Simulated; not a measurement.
Reactions of `BN=C=O`.

Calculated with an electronic-structure code (gas phase, PBE0-D4/def2-TZVP geometries, no zero-point term in ΔE). CCSD(T)/CBS is the MP2 limit (def2-TZVPP, def2-QZVPP) plus CCSD(T) − MP2 in def2-TZVPP, frozen cores. This one scheme is used for every species. def2 core potentials past Kr. For Ga, In, Se outer-core shells are correlated without core-valence functions, which leaves a few kJ/mol of doubt a bond. Scalar relativity is left out up to krypton. One conformer a species, not always the lowest.

**Question.** Order these by ΔE at CCSD(T)/CBS, lowest first. (An estimate is asked.)
A. `BN=C=O` + `CC(O)[SiH3]` → `BOC(C)[SiH3]` + `N=C=O`
B. `BN=C=O` + `[SiH3][GaH][SH]` → `B[S][GaH][SiH3]` + `N=C=O`
C. `BN=C=O` + `N[SiH3]` → `B[SiH2]N` + `N=C=O`
D. `BN=C=O` + `ClB(Cl)[SeH]` → `O=C=NBCl` + `ClB[SeH]`
E. `BN=C=O` + `C#[C][InH][Cl]` → `BC#C` + `O=C=[N][InH][Cl]`
F. `BN=C=O` + `CNC` → `BN(C)C` + `N=C=O`

**Answer.** F (-53.5 kJ/mol), A (-41.1 kJ/mol), D (-20.6 kJ/mol), E (+14.8 kJ/mol), B (+26.3 kJ/mol), C (+135.0 kJ/mol).

Largest T1 diagnostic: 0.018, for `N=C=O`.

Wall times of runs on species here: PBE0-D4/def2-TZVP vibrational analysis (14 runs), 15 s to 5 min each. They ran on 2 to 4 threads of various AMD EPYC, Arm Neoverse and Intel Xeon processors (where recorded), plus one NVIDIA H100 GPU for one of the runs. Some shared hosts and GPUs; development build.
